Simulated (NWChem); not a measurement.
```tsv
	SMILES	formula	geometry optimised at
A	[MgH][SiH3]	MgSiH4	PBE-D3(BJ)/def2-SVP
B	OB(O)[SiH3]	BSiH5O2	PBE0/def2-SVP
C	O[Se]Cl	HSeOCl	PBE0/def2-SVP
D	[NH2][Ga]([Cl])[Cl]	GaNH2Cl2	PBE0/def2-SVP
```

Task: Rank by dipole moment, lowest first, as NWChem gives it at SCAN/def2-TZVP. Flexible species stand in one conformer each, which need not be the lowest.

Result: A (0.58 D), C (1.93 D), D (2.75 D), B (3.40 D)
